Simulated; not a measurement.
Reactions of `CO[SiH](O)O[SiH3]`.

Isolated molecules relaxed with PBE0-D4/def2-TZVP; ΔE leaves out vibrations. CBS: MP2 limit from def2 TZ/QZ plus the TZ coupled-cluster correction, frozen cores. This one scheme is used for every species, atoms too. DFT in def2-TZVPP. No spin–orbit coupling; open shells (•) take unrestricted orbitals. Spin–orbit coupling would lower the free atoms: a little for C, O, Si. def2 core potentials past Kr. For Ge, Sn outer-core shells are correlated without core-valence functions, so the limit isn't a true one: a few kJ/mol of doubt a bond, and 10 to 20 or more in all where bonds break to atoms. Scalar relativity is left out up to krypton. One conformer a species, not always the lowest.

| reaction | ωB97M-V (kcal/mol) | PBE0-D4 (kcal/mol) | ωB97X-V (kcal/mol) | r2SCAN-D4 (kcal/mol) | CCSD(T)/CBS(def2) (kcal/mol) |
| --- | --- | --- | --- | --- | --- |
| `CO[SiH](O)O[SiH3]` + NH₃ → `CO[SiH](N)O` + `O[SiH3]` | 16.0 | 15.6 | 16.1 | 16.3 | 16.7 |
| `CO[SiH](O)O[SiH3]` → `CO[SiH](O)[SiH2]O` | 38.9 | 34.1 | 37.2 | 37.4 | 38.4 |
| `CO[SiH](O)O[SiH3]` + `[OH][Ge]([OH])([Cl])[Cl]` → `CO[Si](O)(O)O[SiH3]` + `[OH][GeH]([Cl])[Cl]` | -20.7 | -20.3 | -19.8 | -20.4 | -20.2 |
| `CO[SiH](O)O[SiH3]` → `O[SiH2]C[SiH](O)O` | 1.9 | 0.5 | 3.6 | 1.9 | 2.5 |
| `CO[SiH](O)O[SiH3]` → `CO[SiH](O)O` + `[SiH2]` | 79.6 | 81.7 | 83.2 | 85.2 | 81.1 |
| `CO[SiH](O)O[SiH3]` + SiH₄ → `O[SiH]([SiH3])O[SiH3]` + CH₃OH | 33.5 | 28.5 | 32.0 | 31.7 | 32.5 |
| `CO[SiH](O)O[SiH3]` + H₂S → `CO[SiH](O)S` + `O[SiH3]` | 17.1 | 15.0 | 17.0 | 16.4 | 17.4 |
| `CO[SiH](O)O[SiH3]` + `C[S][Sn][OH]` → `C[S][Sn][O][SiH3]` + `CO[SiH](O)O` | -0.9 | -1.3 | -0.7 | -1.0 | -1.3 |
| `CO[SiH](O)O[SiH3]` → C• + 8 H• + 3 O• + 2 Si• | 1271.6 | 1252.1 | 1272.6 | 1268.0 | 1274.5 |
| `CO[SiH](O)O[SiH3]` → `C[SiH](O)O[SiH2]O` | -24.5 | -24.3 | -23.1 | -24.7 | -24.5 |

Largest T1 diagnostic: 0.016, for `C[S][Sn][OH]`.

Wall times of runs on species here (3 to 15 atoms): PBE0-D4/def2-TZVPP single point (19 runs), 0.25 to 10 s each on 2 to 4 threads, plus one NVIDIA H100 GPU for 6 of the runs; PBE0-D4/def2-TZVP vibrational analysis (12 runs), 0.9 s to 2.9 min each on 2 to 4 threads, plus one NVIDIA H100 GPU for one of the runs. They ran on various AMD EPYC, Arm Neoverse and Intel Xeon processors (where recorded). Some hosts and some GPUs were shared, so the times are rough. The program was a development build.
